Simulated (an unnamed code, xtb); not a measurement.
One start, two levels: C2H5Cl2Si (intended: SMILES [CH2][Si](C)(Cl)Cl), torsions set: C1-Si2-C3-H8 = -60 deg, H6-C1-Si2-C3 = 120 deg.

```xyz
10

C      1.2402    -1.2222    -0.3219
Si     0.2257     0.3103    -0.5078
C     -1.1402     0.4875     0.8127
Cl    -0.6343     0.3151    -2.3474
Cl     1.4485     1.9380    -0.3504
H      1.2972    -1.9666    -1.0981
H      1.8213    -1.4339     0.5566
H     -1.8355    -0.3471     0.7740
H     -1.7080     1.4023     0.6704
H     -0.7148     0.5165     1.8121
```
Charge 0, spin multiplicity 2.

With GFN2-xTB as run in xtb the first stationary point (minimum) lies 0.15 kcal/mol below the start; the intended bonds are there; point group Cs.

Q: What does PBE0/def2-TZVP, unrestricted in the unnamed code give from the same start?

A: The same connectivity: the first stationary point (minimum) lies 1.29 kcal/mol below the start; the intended bonds are there; point group Cs.
Bond lengths (Å): C1–Si2 1.827, C1–H6 1.085, C1–H7 1.086, Si2–C3 1.849, Si2–Cl4 2.059, Si2–Cl5 2.059, C3–H8 1.093, C3–H9 1.091, C3–H10 1.093; angles (°): Si2–C1–H6 122.2, Si2–C1–H7 122.3, H6–C1–H7 115.5, C1–Si2–C3 113.7, C1–Si2–Cl4 108.7, C1–Si2–Cl5 108.8, C3–Si2–Cl4 109.3, C3–Si2–Cl5 109.2, Cl4–Si2–Cl5 106.8, Si2–C3–H8 110.3, Si2–C3–H9 110.4, Si2–C3–H10 110.2, H8–C3–H9 108.5, H8–C3–H10 108.8 (the first ones only). GFN2-xTB: This xTB method has no spin polarisation; the multiplicity only sets the occupations.
PBE0: <S²> = 0.75. Bonds are judged by distance (1.2 times the sum of covalent radii, 1.32 for bridging hydrogen, 1.5 where pieces are held stiffly; atoms across a flat four-ring of two O, N, S or halogen bridges, and doubly bridged s-block atoms, are not joined).
